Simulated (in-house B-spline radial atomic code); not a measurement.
Inner levels of oganesson as electrons are removed. A shift is the extra binding of the orbital against the neutral atom ([Rn] 5f14 6d10 7s2 7p6). The density at the nucleus is averaged over the nuclear charge. Computed with a B-spline radial code for spherical atoms: Dirac-Hartree-Fock, jj configuration that fills j = l - 1/2 first, finite nuclei.

For ions that NIST doesn't list, the configuration is carried over from the isoelectronic series.

A number in brackets counts the electrons of a j subshell.

| ion | configuration | shift of 1s1/2 (eV) | radius of 1s1/2 (bohr) | Σ<r²> (bohr²) | change of density at nucleus (bohr⁻³) |
| --- | --- | --- | --- | --- | --- |
| Og106+ | [Ne] 3s2 | 13057.7 | 0.0088134 | 0.03314 | -1.17955e+06 |
| Og107+ | [Ne] 3s1 | 13480.5 | 0.0088126 | 0.023324 | -2.30031e+06 |
| Og108+ | [He] 2s2 2p6 | ? | ? | ? | ? |
| Og109+ | [He] 2s2 2p1/2(2) 2p3/2(3) | 14700.7 | 0.008809 | 0.011472 | -3.37372e+06 |
| Og110+ | [He] 2s2 2p1/2(2) 2p3/2(2) | ? | ? | ? | ? |
| Og111+ | [He] 2s2 2p1/2(2) 2p3/2(1) | 16306.8 | 0.0088037 | 0.0072931 | -3.249e+06 |
| Og112+ | [He] 2s2 2p1/2(2) | 17118 | 0.008801 | 0.0052553 | -3.18577e+06 |
| Og113+ | [He] 2s2 2p1/2(1) | 18466.6 | 0.00879 | 0.0042583 | -4.16294e+06 |
| Og114+ | [He] 2s2 | 19830.4 | 0.0087788 | 0.0032872 | -5.17245e+06 |
| Og115+ | [He] 2s1 | ? | ? | ? | ? |
| Og116+ | 1s2 | 21858.3 | 0.0087722 | 0.00022851 | -1.37387e+07 |
| Og117+ | 1s1 | 24942.1 | 0.0087239 | 0.00011301 | -3.14264e+07 |

Fill in the row of Og108+.

shift of 1s1/2 (eV): 13905.8; radius of 1s1/2 (bohr): 0.0088116; Σ<r²> (bohr²): 0.013614; change of density at nucleus (bohr⁻³): -3.43523e+06.

Fill in the row of Og110+.

shift of 1s1/2 (eV): 15501; radius of 1s1/2 (bohr): 0.0088064; Σ<r²> (bohr²): 0.0093651; change of density at nucleus (bohr⁻³): -3.31165e+06.

Fill in the row of Og115+.

shift of 1s1/2 (eV): 20841.1; radius of 1s1/2 (bohr): 0.008778; Σ<r²> (bohr²): 0.0017473; change of density at nucleus (bohr⁻³): -9.42398e+06.

Run times: 13 timed runs behind this needed 0.07 to 3.4 s of wall time each (median 0.14 s), on one thread (processor not recorded).
